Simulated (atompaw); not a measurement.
Pseudopotential generation for selenium (Se): PAW (atompaw), PBE, non-relativistic.

selenium, PAW, made with atompaw 4.2.0.5 (PBE, non-relativistic). Core [Ar] 3d10, reference 4s2 4p2 (charge +2). Waves: 4s (bound): rc 1.85 bohr; 4s channel at -2.3 Ry: rc 1.45 bohr; 4p (bound): rc 1.65 bohr; 4p channel at -0.05 Ry: rc 1.65 bohr; 4d channel at 0.2 Ry: rc 1.85 bohr; 4d channel at 0.65 Ry: rc 1.85 bohr. Local part: troulliermartins scheme with l = 3 at 0 Ry, radius 1.40 bohr. Core correction: smooth core density matched at 1.25 bohr. Augmentation charge: gaussian compensation charge, radius 1.80 bohr; PAW radius 1.85 bohr; waves and projectors: custom polynom2 7 10 vanderbiltortho.

All-electron outer shells of the reference configuration (PBE, non-relativistic, ld1.x):

```tsv
shell	level (eV)	outermost node (bohr)	outermost maximum (bohr)
4s	-36.92	0.71	1.49
4p	-25.44	0.74	1.71
```

Task: Does the generator finish with these settings?

Result: Yes, a potential is produced.

Task: Estimate the cutoffs (Ry, on a coarse ladder) from which the occupation-weighted sum of valence levels, in a spherical-Bessel basis at the reference potential, stays within 10 and 1 mRy of its value at 400 Ry.

Result: 10 Ry and 18 Ry.

Task: Does the potential have ghost states?

Result: Ghost states, extra bound levels that the all-electron valence spectrum of the same l lacks: s at -214.3 eV, p at -49.8 eV. A true bound ghost makes a file unfit for plane-wave use.

Task: Is the overlap operator S = 1 + Σ q|β⟩⟨β| positive definite (Bessel basis up to 400 Ry)?

Result: Barely: its lowest eigenvalue is 0.004 (s channel).

Task: Which valence shell sets the plane-wave cutoff?

Result: 4s: its level needs 15 Ry to come within 1 mRy, against 10 Ry for 4p.

Run time: the atompaw run behind this took 1.1 s on one thread (processor not recorded).
